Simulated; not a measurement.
Reactions of diethyl ether, C4H10O.

Isolated molecules relaxed with PBE0-D4/def2-TZVP; ΔE leaves out vibrations. CCSD(T)/CBS is the MP2 limit (def2-TZVPP, def2-QZVPP) plus CCSD(T) − MP2 in def2-TZVPP, frozen cores. This one scheme is used for every species, atoms too. Functionals use def2-TZVPP. Open shells (•) are unrestricted, without spin–orbit coupling. Spin–orbit coupling would lower the free atoms: a little for C, O. For Se outer-core shells are correlated without core-valence functions, so the limit isn't a true one: a few kJ/mol of doubt a bond, and 10 to 20 or more in all where bonds break to atoms. Scalar relativity is left out up to krypton. One conformer a species, not always the lowest.

| reaction | ωB97X-V (kcal/mol) | CCSD(T)/CBS(def2) (kcal/mol) |
| --- | --- | --- |
| diethyl ether + `CCS` → `CCSCC` + ethanol | -5.6 | -7.2 |
| diethyl ether → 4 C• + 10 H• + O• | 1393.6 | 1392.0 |
| diethyl ether + `CCC(=O)O` → `CCOCOC(=O)CC` + CH₄ | 2.0 | 2.7 |
| diethyl ether → `CCOC` + `[CH2]` (triplet) | 108.4 | 105.9 |
| diethyl ether + ethanol → `CCOCOCC` + CH₄ | -1.3 | 0.0 |
| diethyl ether + `CCC(=O)O` → `CCOC(=O)CC` + ethanol | 0.5 | 0.1 |
| diethyl ether + `[SiH3]SS` → `CSS[SiH3]` + `CCOC` | 0.7 | 0.5 |
| diethyl ether + `B[SeH]` → `B[Se]CC` + ethanol | -6.4 | -8.6 |
| diethyl ether + `CC1CO1` → `C[C@@H]1O[C@H]1C` + `CCOC` | -2.9 | -2.8 |
| diethyl ether → ethanol + ethylene | 22.3 | 18.0 |

Largest T1 diagnostic: 0.014, for `CCC(=O)O`.

Wall-clock times of runs on species here (3 to 21 atoms): PBE0-D4/def2-TZVPP single point (18 runs), 0.25 to 21 s each on 2 to 4 threads, plus one NVIDIA H100 GPU for 3 of the runs; PBE0-D4/def2-TZVP vibrational analysis (13 runs), 1.7 s to 5.2 min each on 2 to 4 threads. They ran on various AMD EPYC, Arm Neoverse and Intel Xeon processors (where recorded). Some hosts and some GPUs were shared, and the program was a development build.
